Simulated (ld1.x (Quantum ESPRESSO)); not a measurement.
# Pseudopotential generation for sulfur: PAW, PBE, scalar-relativistic.

Input for ld1.x (Quantum ESPRESSO) 7.5:

```
&input
   title='S', zed=16., rel=1, dft='PBE', iswitch=3,
   config='[Ne] 3s2 3p4',
   nld=2, rlderiv=1.10, eminld=-18.0, emaxld=5.0, deld=0.04
 /
 &inputp
   pseudotype=3, lpaw=.true., tm=.true., lloc=-1, rcloc=0.75,
   nlcc=.true., rcore=0.40,
   which_augfun='PSQ', rmatch_augfun=0.70,
   file_pseudopw='S.UPF', file_wfcaegen='ae.wfc', file_wfcncgen='nc.wfc', file_beta='beta', file_chi='chi', file_wfcusgen='us.wfc'
 /
4
2S  1  0   2.00   0.00  0.75  1.00  0.0
3S  2  0   2.00   0.00  0.75  1.00  0.0
2P  2  1   6.00   0.00  0.75  0.85  0.0
3P  3  1   4.00   0.00  0.75  0.85  0.0
 &test
   configts(1)='2s2 2p6 3s2 3p4'
 /
```

Command:

```bash
ld1.x < S.in > S.out
```

The program printed (shortened: banner, matrices, multipoles, cross overlaps and the repeated all-electron block are left out):

```
Program LD1 v.7.5
     --------------------------- All-electron run ----------------------------

     S
     scalar relativistic calculation

     atomic number is 16.00
     dft =PBE   lsd =0 sic =0 latt =0  beta=0.20 tr2=1.0E-14
     Exchange-correlation= PBE
                           (   1   4   3   4   0   0   0)
     mesh =1151 r(mesh) =  99.72449 a.u. xmin = -7.00 dx = 0.01250
     1 Ry =  13.60569312 eV, c = 137.03599908

     n l     nl                  e(Ry)          e(Ha)          e(eV)
     1 0     1S 1( 2.00)      -176.8331       -88.4165     -2405.9365
     2 0     2S 1( 2.00)       -15.5603        -7.7802      -211.7088
     2 1     2P 1( 6.00)       -11.5030        -5.7515      -156.5061
     3 0     3S 1( 2.00)        -1.2683        -0.6342       -17.2564
     3 1     3P 1( 4.00)        -0.5151        -0.2576        -7.0088

     final scf error:  9.0E-15 reached in  24 iterations

     Etot =    -798.093271 Ry,    -399.046635 Ha,  -10858.612127 eV

     Ekin =     801.127733 Ry,     400.563866 Ha,   10899.898083 eV
     Encl =   -1902.852675 Ry,    -951.426338 Ha,  -25889.629557 eV
     Eh   =     354.564312 Ry,     177.282156 Ha,    4824.093224 eV
     Exc  =     -50.932641 Ry,     -25.466320 Ha,    -692.973877 eV

     normalization and overlap integrals

     s(1S/1S) =  1.000000  <r> =   0.0969  <r2> =    0.0126  r(max) =   0.0633
     s(2S/2S) =  1.000000  <r> =   0.4790  <r2> =    0.2731  r(max) =   0.3877
     s(2P/2P) =  1.000000  <r> =   0.4425  <r2> =    0.2449  r(max) =   0.3254
     s(3S/3S) =  1.000000  <r> =   1.6944  <r2> =    3.3424  r(max) =   1.4048
     s(3P/3P) =  1.000000  <r> =   2.0716  <r2> =    5.1763  r(max) =   1.6119

     ------------------------ End of All-electron run ------------------------

     --------------------- Generating PAW atomic setup --------------------

      Generating local potential from pseudized AE potential:
      Matching radius rcloc =   0.7500

      Local pseudo, rcloc= 0.743 Estimated cut-off energy=    43.34 Ry

      Computing core charge for nlcc:

       r > 0.40 : true rho core
       r < 0.40 : rho core = a sin(br)/r    a=   0.22  b=   7.11

      Integrated core pseudo-charge :   0.01
      Wfc-us  2S rcutus= 1.002  Estimated cut-off energy=    55.23 Ry
      Wfc-us  3S rcutus= 1.002  Estimated cut-off energy=   116.66 Ry
      Wfc-us  2P rcutus= 0.841  Estimated cut-off energy=   118.24 Ry
      Wfc-us  3P rcutus= 0.841  Estimated cut-off energy=   229.61 Ry

     Required augmentation: PSQ   radius:    0.700000

     Q pseudized with Bessel functions
     Expected ecutrho=     571.9684 due to l1=  1   l2=  1

     Estimated PAW energy = -323.712356 Ryd

     ------------------- End of pseudopotential generation -------------------

     Computing logarithmic derivative in   1.10096
     Computing logarithmic derivative in   1.10096
     Computing the partial wave expansion
     R is outside the sphere for l=    0 j= 0.00
     R is outside the sphere for l=    0 j= 0.00
     R is outside the sphere for l=    1 j= 0.00
     R is outside the sphere for l=    1 j= 0.00

     ---------------------- Testing the pseudopotential ----------------------

     S
     scalar relativistic calculation

     atomic number is 16.00   valence charge is 14.00
     dft = SLA  PW   PBX  PBC   lsd =0 sic =0 latt =0  beta=0.20 tr2=1.0E-14
     mesh =1151 r(mesh) =  99.72449 xmin = -7.00 dx = 0.01250

     n l     nl             e AE (Ry)        e PS (Ry)    De AE-PS (Ry)
     1 0     2S   1( 2.00)      -15.56031      -15.55980       -0.00051
     2 1     2P   1( 6.00)      -11.50299      -11.50243       -0.00056
     2 0     3S   1( 2.00)       -1.26832       -1.26831       -0.00001
     3 1     3P   1( 4.00)       -0.51514       -0.51510       -0.00004

     eps = 3.4E-15  iter =  8

     Etot =    -798.093271 Ry,    -399.046635 Ha,  -10858.612127 eV
     Etotps =  -323.712153 Ry,    -161.856076 Ha,   -4404.328212 eV

     Ekin =     312.102617 Ry,     156.051308 Ha,    4246.372423 eV
     Encl =    -792.814277 Ry,    -396.407139 Ha,  -10786.787763 eV
     Ehrt =     207.932963 Ry,     103.966482 Ha,    2829.072088 eV
     Ecxc =     -50.933455 Ry,     -25.466728 Ha,    -692.984960 eV
     (Ecc =      -0.011221 Ry,      -0.005610 Ha,      -0.152664 eV)

     ---------------------- End of pseudopotential test ----------------------
```

The ghost test of this file was not conclusive. Its overlap operator is not positive definite in a basis up to 400 Ry (lowest eigenvalue s -0.26), so the file is unfit for use: the generalised eigenproblem breaks down once the basis is large enough, and its test numbers describe a broken file.

Generation and configuration tests took about 3 s on one core of a shared server CPU.

Transferability test of the new file with ld1.x, input:

```
&input
   title='S', zed=16., rel=1, dft='PBE', iswitch=2,
   config='[Ne] 3s2 3p4'
 /
 &test
   file_pseudo='S.UPF', nconf=8,
   configts(1)='2s2 2p6 3s2 3p4',
   configts(2)='2s2 2p6 3s2 3p3',
   configts(3)='2s2 2p6 3s2 3p2',
   configts(4)='2s2 2p6 3s2 3p1',
   configts(5)='2s2 2p6 3s2 3p0',
   configts(6)='2s2 2p6 3s1 3p5',
   configts(7)='2s2 2p6 3s2 3p4.3',
   configts(8)='2s1 2p6 3s2 3p4'
 /
```

```bash
ld1.x < S.test.in > S.test.out
```

Pseudopotential blocks of its output, shortened (energy terms left out):

```
     ---------------------- Testing the pseudopotential ----------------------

     n l     nl             e AE (Ry)        e PS (Ry)    De AE-PS (Ry)
     1 0     2S   1( 2.00)      -15.56031      -15.55980       -0.00051
     2 1     2P   1( 6.00)      -11.50299      -11.50243       -0.00056
     2 0     3S   1( 2.00)       -1.26832       -1.26831       -0.00001
     3 1     3P   1( 4.00)       -0.51514       -0.51510       -0.00004

     eps = 3.5E-15  iter =  8

     Etot =    -798.093271 Ry,    -399.046635 Ha,  -10858.612127 eV
     Etotps =  -323.712153 Ry,    -161.856076 Ha,   -4404.328212 eV

     ---------------------- End of pseudopotential test ----------------------

          ---------------------- Testing the pseudopotential ----------------------

     n l     nl             e AE (Ry)        e PS (Ry)    De AE-PS (Ry)
     1 0     2S   1( 2.00)      -16.42324      -16.42220       -0.00104
     2 1     2P   1( 6.00)      -12.36778      -12.36664       -0.00114
     2 0     3S   1( 2.00)       -2.03078       -2.03072       -0.00006
     3 1     3P   1( 3.00)       -1.23448       -1.23439       -0.00009

     eps = 1.7E-15  iter = 10

     Etot =    -797.228268 Ry,    -398.614134 Ha,  -10846.843170 eV
     Etotps =  -322.847156 Ry,    -161.423578 Ha,   -4392.559328 eV
     dEtot_ae =       0.865002 Ry
     dEtot_ps =       0.864997 Ry,   Delta E=       0.000005 Ry

     ---------------------- End of pseudopotential test ----------------------

          ---------------------- Testing the pseudopotential ----------------------

     n l     nl             e AE (Ry)        e PS (Ry)    De AE-PS (Ry)
     1 0     2S   1( 2.00)      -17.45127      -17.44930       -0.00197
     2 1     2P   1( 6.00)      -13.39944      -13.39721       -0.00223
     2 0     3S   1( 2.00)       -2.89551       -2.89539       -0.00012
     3 1     3P   1( 2.00)       -2.05644       -2.05625       -0.00019

     eps = 2.1E-16  iter = 10

     Etot =    -795.590456 Ry,    -397.795228 Ha,  -10824.559602 eV
     Etotps =  -321.209368 Ry,    -160.604684 Ha,   -4370.276094 eV
     dEtot_ae =       2.502814 Ry
     dEtot_ps =       2.502784 Ry,   Delta E=       0.000030 Ry

     ---------------------- End of pseudopotential test ----------------------

          ---------------------- Testing the pseudopotential ----------------------

     n l     nl             e AE (Ry)        e PS (Ry)    De AE-PS (Ry)
     1 0     2S   1( 2.00)      -18.62360      -18.62022       -0.00339
     2 1     2P   1( 6.00)      -14.57744      -14.57346       -0.00398
     2 0     3S   1( 2.00)       -3.83970       -3.83945       -0.00025
     3 1     3P   1( 1.00)       -2.96012       -2.95971       -0.00041

     eps = 3.9E-15  iter = 10

     Etot =    -793.088429 Ry,    -396.544214 Ha,  -10790.517782 eV
     Etotps =  -318.707475 Ry,    -159.353738 Ha,   -4336.236103 eV
     dEtot_ae =       5.004842 Ry
     dEtot_ps =       5.004678 Ry,   Delta E=       0.000164 Ry

     ---------------------- End of pseudopotential test ----------------------

          ---------------------- Testing the pseudopotential ----------------------

     n l     nl             e AE (Ry)        e PS (Ry)    De AE-PS (Ry)
     1 0     2S   1( 2.00)      -19.92766      -19.92224       -0.00542  !
     2 1     2P   1( 6.00)      -15.88949      -15.88280       -0.00669  !
     2 0     3S   1( 2.00)       -4.84547       -4.84493       -0.00054
     3 1     3P   1( 0.00)       -3.92855       -3.92763       -0.00093

     eps = 5.6E-15  iter =  9

     Etot =    -789.648916 Ry,    -394.824458 Ha,  -10743.720824 eV
     Etotps =  -315.268399 Ry,    -157.634200 Ha,   -4289.445092 eV
     dEtot_ae =       8.444355 Ry
     dEtot_ps =       8.443754 Ry,   Delta E=       0.000601 Ry

     ---------------------- End of pseudopotential test ----------------------

          ---------------------- Testing the pseudopotential ----------------------

     n l     nl             e AE (Ry)        e PS (Ry)    De AE-PS (Ry)
     1 0     2S   1( 2.00)      -15.66628      -15.66571       -0.00057
     2 1     2P   1( 6.00)      -11.60794      -11.60737       -0.00057
     2 0     3S   1( 1.00)       -1.31802       -1.31794       -0.00008
     3 1     3P   1( 5.00)       -0.55568       -0.55563       -0.00005

     eps = 8.2E-15  iter = 11

     Etot =    -797.335435 Ry,    -398.667718 Ha,  -10848.301247 eV
     Etotps =  -322.954304 Ry,    -161.477152 Ha,   -4394.017155 eV
     dEtot_ae =       0.757836 Ry
     dEtot_ps =       0.757849 Ry,   Delta E=      -0.000013 Ry

     ---------------------- End of pseudopotential test ----------------------

          ---------------------- Testing the pseudopotential ----------------------

     n l     nl             e AE (Ry)        e PS (Ry)    De AE-PS (Ry)
     1 0     2S   1( 2.00)      -15.33930      -15.33888       -0.00042
     2 1     2P   1( 6.00)      -11.28171      -11.28124       -0.00047
     2 0     3S   1( 2.00)       -1.06534       -1.06533       -0.00000
     3 1     3P   1( 4.30)       -0.32453       -0.32450       -0.00003

     eps = 2.5E-15  iter =  9

     Etot =    -798.218869 Ry,    -399.109435 Ha,  -10860.320983 eV
     Etotps =  -323.837754 Ry,    -161.918877 Ha,   -4406.037109 eV
     dEtot_ae =      -0.125599 Ry
     dEtot_ps =      -0.125602 Ry,   Delta E=       0.000003 Ry

     ---------------------- End of pseudopotential test ----------------------

          ---------------------- Testing the pseudopotential ----------------------

     n l     nl             e AE (Ry)        e PS (Ry)    De AE-PS (Ry)
     1 0     2S   1( 1.00)      -17.89839      -17.88858       -0.00982  !
     2 1     2P   1( 6.00)      -13.93706      -13.92039       -0.01667  !
     2 0     3S   1( 2.00)       -2.25851       -2.25655       -0.00196
     3 1     3P   1( 4.00)       -1.40793       -1.40789       -0.00003

     eps = 8.7E-15  iter = 19

     Etot =    -781.385999 Ry,    -390.692999 Ha,  -10631.298111 eV
     Etotps =  -307.010096 Ry,    -153.505048 Ha,   -4177.085154 eV
     dEtot_ae =      16.707272 Ry
     dEtot_ps =      16.702057 Ry,   Delta E=       0.005215 Ry

     ---------------------- End of pseudopotential test ----------------------
```
